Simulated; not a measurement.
Reactions of CH₄ClF₂NSi, SMILES `CN[Si](F)(F)Cl`.

Isolated molecules relaxed with PBE0-D4/def2-TZVP; ΔE leaves out vibrations. CCSD(T)/CBS is the MP2 limit (def2-TZVPP, def2-QZVPP) plus CCSD(T) − MP2 in def2-TZVPP, frozen cores. This one scheme is used for every species, atoms too. For atomizations the MP2-based limit and the directly extrapolated one differ by several kJ/mol either way, and by 10 to 25 for some Ge, Se and Sn compounds, so smaller differences from it don't rank the levels. Functionals use def2-TZVPP. No spin–orbit coupling; open shells (•) take unrestricted orbitals. Spin–orbit coupling would lower the free atoms: a little for C, Cl, F, Si. Elements past krypton have def2 core potentials. For I outer-core shells are correlated without core-valence functions, so the limit isn't a true one: a few kJ/mol of doubt a bond, and 10 to 20 or more in all where bonds break to atoms. One conformer a species, not always the lowest.

| reaction | MP2/CBS(def2) (kJ/mol) | r2SCAN-D4 (kJ/mol) | CCSD(T)/CBS(def2) (kJ/mol) |
| --- | --- | --- | --- |
| `CN[Si](F)(F)Cl` + `BO` → `OB[Si](F)(F)Cl` + CH₃NH₂ | 107 | 96 | 99 |
| `CN[Si](F)(F)Cl` → `C[NH]`• + `F[Si](F)Cl`• | 508 | 441 | 484 |
| `CN[Si](F)(F)Cl` → C• + Cl• + 2 F• + 4 H• + N• + Si• | 4095 | 3969 | 3980 |
| `CN[Si](F)(F)Cl` → `N[C@@H](F)[Si@@H](F)Cl` | 302 | 281 | 292 |
| `CN[Si](F)(F)Cl` + `C1=NC1` → `F[SiH](F)Cl` + `CNC1C=N1` | 108 | 106 | 108 |
| `CN[Si](F)(F)Cl` + HI → `F[Si](F)(Cl)I` + CH₃NH₂ | -4 | 4 | 4 |
| `CN[Si](F)(F)Cl` + CH₃NH₂ → `CN[Si](F)(F)NC` + HCl | 24 | 24 | 20 |
| `CN[Si](F)(F)Cl` → `[CH3]`• + `[NH][Si](F)(F)Cl`• | 449 | 383 | 420 |
| `CN[Si](F)(F)Cl` + NH₃ → `N[Si](F)(F)Cl` + CH₃NH₂ | 7 | 4 | 6 |
| `CN[Si](F)(F)Cl` + CH₃OH → `CN[Si](F)(Cl)OC` + H–F | 30 | 38 | 32 |

Largest T1 diagnostic: 0.014, for `BO`.

Wall times of runs on species here (2 to 15 atoms): PBE0-D4/def2-TZVPP single point (21 runs), 0.15 to 8.5 s each on 2 to 4 threads, plus one NVIDIA H100 GPU for 2 of the runs; PBE0-D4/def2-TZVP vibrational analysis (17 runs), 1.2 s to 3.1 min each on 2 to 4 threads. They ran on various AMD EPYC and Arm Neoverse processors (where recorded). Some hosts and some GPUs were shared with other jobs. The program was a development build.
